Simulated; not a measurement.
CH6FNOSn (`C[O][SnH]([NH2])[F]`). The species carries charge 0 and has multiplicity 1. Sn takes the def2 core potential.

```xyz
11

C     1.640    0.678   -0.317
O     1.184   -0.651   -0.217
Sn   -0.723   -1.062   -0.224
N    -1.759   -0.022    1.142
F    -1.437   -0.371   -1.869
H     1.499    1.083   -1.325
H     2.710    0.688   -0.091
H     1.142    1.351    0.394
H    -0.865   -2.744   -0.208
H    -1.229    0.230    1.966
H    -2.162    0.819    0.749
```

Question: What are the harmonic wavenumbers in cm⁻¹ at PBE0-D4/def2-TZVP (finite differences of forces, unscaled)? (Estimate.)

Answer: the program gave: 58, 69, 91, 123, 164, 195, 257, 523, 546, 555, 572, 617, 652, 849, 1113, 1176, 1193, 1475, 1491, 1499, 1559, 2018, 2996, 3059, 3097, 3545, 3644.

Question: Is this a minimum?

Answer: Yes, all 27 modes are real.

Question: Give the ideal-gas thermochemistry at 298.15 K and 1 bar (rigid rotor, harmonic oscillator; point group C1, symmetry number 1).

Answer: Zero-point energy 198.2 kJ/mol; H(298) − E = 223.6 kJ/mol; entropy 393.8 J/(mol·K), of which translation 174.0, rotation 114.7, vibration 105.1; G(298) − E = 106.2 kJ/mol. Modes under 100 cm⁻¹ are hindered rotations or soft bends, so the harmonic entropy is rough.

Question: And at 400, 500, 600, 800 and 1000 K?

Answer: 
```csv
T (K),H − E (kJ/mol),S (J/mol/K),G − E (kJ/mol)
400,237.1,432.4,64.1
500,252.0,465.5,19.2
600,268.2,495.1,-28.9
800,303.8,546.2,-133.1
1000,342.7,589.5,-246.8
```

Wall-clock times of runs on this molecule (11 atoms): PBE0-D4/def2-TZVP vibrational analysis, 95 s; PBE0-D4/def2-TZVP relaxation, 2.1 min. They ran on 4 threads of Intel Xeon 6975P-C. The hosts were shared, and the program was a development build.
